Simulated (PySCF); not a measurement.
Species: (OMe)3Hf-O-SiH3, C3H12HfO4Si (singlet state).
Bonds: Hf1–O2, Hf1–O4, Hf1–O6, Hf1–O8, O2–C3, O4–C5, O6–C7, O8–Si9. Hydrogens: H10, H11, H12 on C3; H13, H14, H15 on C5; H16, H17, H18 on C7; H19, H20, H21 on Si9.

The closed-shell ground state was solved at several levels (PySCF, density fitting, gas phase). Isolated species at its PBE0-D3(BJ)/def2-SVP geometry, gas phase. Atoms past krypton carry effective core potentials; spin–orbit coupling is left out.

```tsv
level	basis functions	HOMO (eV)	LUMO (eV)	gap (eV)	dipole (D)
PBE0/pcSseg-1 (def2-TZVP on Hf)	243	-7.69	0.07	7.76	1.88
CAM-B3LYP/def2-SVPD	307	-9.20	0.50	9.70	1.77
```

(1) What might wB97X-D/pcSseg-1 (def2-TZVP on Hf) (243 basis functions) give for the same quantities?

(2) Over all these levels, which gives the widest orbital gap and which the narrowest?

(3) How far do the dipole and the HOMO energy spread over the levels?

## Answers

(1) HOMO -9.58 eV, LUMO 1.77 eV, gap 11.35 eV, dipole 1.86 D.

(2) wB97X-D/pcSseg-1 (def2-TZVP on Hf) (range-separated hybrid) has the widest, 11.35 eV, and PBE0/pcSseg-1 (def2-TZVP on Hf) (global hybrid, 25 % exact exchange) the narrowest, 7.76 eV. The two share the basis. From the narrowest to the widest the HOMO moves by -1.89 eV and the LUMO by +1.70 eV.

(3) The dipole runs from 1.77 to 1.88 D (mean 1.84 D) and the HOMO from -9.58 to -7.69 eV.

Wall time of the runs with 21 atoms in the input: wB97X-D/pcSseg-1 Hf:def2-TZVP NMR shielding, 68 s; PBE0/pcSseg-1 Hf:def2-TZVP NMR shielding, 74 s; TDDFT CAM-B3LYP/def2-SVPD, 3.2 min. They ran on one thread of Arm Neoverse V2. The times give a sense of scale, and aren't a controlled comparison. The hosts were shared with other jobs.
